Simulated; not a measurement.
A set of 12 reactions (isomerisation), with CCSD(T)/CBS values in kJ/mol:

```json
{"reaction": "`BC1=CB1` → `BB1C=C1`", "ΔE": "47.1"}
{"reaction": "`CCBCN` → `CBN(C)C`", "ΔE": "-131.7"}
{"reaction": "`F[CH2][InH][F]` → `F[CH](F)[InH2]`", "ΔE": "148.0"}
{"reaction": "`C=C(S)[CH2][GaH2]` → `C/C=[CH]\\[GaH][SH]`", "ΔE": "-135.2"}
{"reaction": "`[CH3][Ge][NH2]` → `C=[N][GeH3]`", "ΔE": "122.5"}
{"reaction": "`C=CC(C)(F)Cl` → `C/C(Cl)=C/CF`", "ΔE": "10.9"}
{"reaction": "`C=CC(=C)CF` → `FC1C=CCC1`", "ΔE": "-72.5"}
{"reaction": "`F[SiH2][O][GeH3]` → `[OH][GeH]([F])[SiH3]`", "ΔE": "171.1"}
{"reaction": "`CC[C@@H](C)[C@H](C)CC` → `CCCCC(C)CC`", "ΔE": "0.5"}
{"reaction": "`N=C1CO1` → `N=CC=O`", "ΔE": "-79.6"}
{"reaction": "`NC(S)C[SiH3]` → `CNCS[SiH3]`", "ΔE": "-29.7"}
{"reaction": "`CO[Si](N)(O)[SiH3]` → `C[SiH](O)N[SiH2]O`", "ΔE": "-162.1"}
```

Calculated with an electronic-structure code (gas phase, PBE0-D4/def2-TZVP geometries, no zero-point term in ΔE). CCSD(T)/CBS adds triple-zeta CCSD(T) − MP2 to the extrapolated MP2 energy (def2 sets, frozen cores). Double bonds are as drawn, so ΔE can hold a change between cis and trans. DFT in def2-TZVPP. B3LYP here is the variant with VWN-RPA as its local correlation; programs differ in this. def2 core potentials past Kr. For Ga, Ge, In outer-core shells are correlated without core-valence functions, which leaves a few kJ/mol of doubt a bond. Scalar relativity is left out up to krypton. One conformer a species, not always the lowest. Close contacts that the SMILES don't draw, and that count in the energies: Ga···S 2.69 Å in `C=C(S)[CH2][GaH2]`.

Question: Give the mean, mean absolute and largest difference (level minus CCSD(T)/CBS, kJ/mol) for: r2SCAN-D4, B3LYP-D4, ωB97X-V, ωB97M-V, B2PLYP, PBE, PBE0, B3LYP, SCS-MP2/def2-TZVPP, CCSD/def2-TZVPP, CCSD(T)/def2-TZVPP, MP2/def2-QZVPP, SCS-MP2/def2-QZVPP, HF/CBS(def2). (An estimate is asked.)

Answer: Computed: 
```
             level  mean  mean absolute  largest
         r2SCAN-D4   0.4            6.6     21.0
          B3LYP-D4  -1.0            5.7     13.9
           ωB97X-V  -2.4            7.3    -14.8
           ωB97M-V  -0.4            4.1    -15.7
            B2PLYP  -2.1            4.2      8.0
               PBE  -0.6           11.9    -33.6
              PBE0  -1.8            9.8     22.1
             B3LYP  -2.3            7.4     15.8
SCS-MP2/def2-TZVPP  -2.6            4.0    -17.8
   CCSD/def2-TZVPP  -3.4            4.3    -14.9
CCSD(T)/def2-TZVPP  -2.6            3.4    -16.2
    MP2/def2-QZVPP   0.8            5.5    -14.2
SCS-MP2/def2-QZVPP  -1.2            3.6     -9.9
      HF/CBS(def2)  -7.9           15.6    -29.3
```

The largest T1 diagnostic in the set is 0.015, for `F[CH2][InH][F]` (customary mark 0.02).

CCSD(T)/CBS is a level of theory with its own doubt, and the functionals carry their triple-zeta basis error, so these figures describe this set and don't rank the functionals.

Wall times of runs on species here (7 to 26 atoms): PBE0-D4/def2-TZVPP single point (24 runs), 1.5 to 9 s each on 2 to 6 threads, plus one NVIDIA H100 GPU for 4 of the runs; r2SCAN-D4/def2-TZVPP single point (24 runs), 2.4 to 13 s each on 2 to 6 threads, plus one NVIDIA H100 GPU for 4 of the runs; wB97X-V/def2-TZVPP single point (24 runs), 2.6 to 21 s each on 2 to 6 threads, plus one NVIDIA H100 GPU for 4 of the runs; CCSD(T)/def2-QZVPP single point, 14 s on one NVIDIA H100 GPU, with 2 threads; PBE0-D4/def2-TZVP relaxation (24 runs), 9.5 s to 1.8 min each on 2 to 6 threads, plus one NVIDIA H100 GPU for 5 of the runs; PBE0-D4/def2-TZVP vibrational analysis (14 runs), 49 s to 7.9 min each on 2 to 4 threads, plus one NVIDIA H100 GPU for one of the runs. They ran on various AMD EPYC, Arm Neoverse and Intel Xeon processors (where recorded). Some hosts and some GPUs were shared with other jobs. The program was a development build.
